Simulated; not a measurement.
The numbers below are computed, except where a source is named.
Numerical settings for neutral astatine, [Hg] 6p5. Code: a radial shooting solver on a logarithmic mesh with Libxc functionals. Model: Dirac Kohn-Sham, BLYP, spin-unpolarised, spherical densities, point nucleus; open shells fill j = l - 1/2 first. The defaults (mesh step 0.008 in ln r, mesh end at 40 bohr or more with all orbitals vanishing there, Anderson mixing 0.5 over 9 steps, residual threshold near 1e-9 with the energy settled to 1e-9 hartree or 1e-11 of itself, here a cap of 69 iterations) give E = -22928.822 hartree and 6p3/2 at -5.621 eV in 14 iterations. Run on one thread of a shared host, so times are rough (Arm Neoverse V1): 0.21 s of CPU time, 0.21 s wall, 14 iterations on 2728 mesh points. Changes against that run (0 stands for a change within the tolerance of the run):

setting                    iterations         converged  E (mhartree)  e(6p3/2) (meV)  CPU (s)
mesh step in ln r 0.2               4                no      diverged               -     0.01
mesh step in ln r 0.03             14               yes       +0.0146               0     0.07
mesh step in ln r 0.02             14               yes       +0.0013               0      0.1
mesh end (bohr) 3                  13  level above zero     +3.12e+03       +2.63e+04     0.17
mesh end (bohr) 5                  14               yes          +145       +2.74e+03     0.19
residual threshold 1e-16           69                no             0               0      0.5
residual threshold 0.01             9               yes             0           +1.64     0.16
mixing 0.2                         18               yes             0               0     0.27
linear mixing, mixing 0.8          69                no             0               0     0.87
linear mixing, mixing 1            69                no      +5.1e+05       -1.11e+06      4.3
mixing history 3                   15               yes             0               0     0.21
iteration cap 2                     2                no          +967       -5.18e+03     0.05

Settled on a wrong energy, with an occupied level pushed above zero by the early mesh end: mesh end (bohr) 3 (+3.12 hartree). Apart from these: settings that end as converged yet miss the energy by more than 1 mhartree: mesh end (bohr) 5 (+0.145 hartree). A mesh that ends early acts as a hard wall.
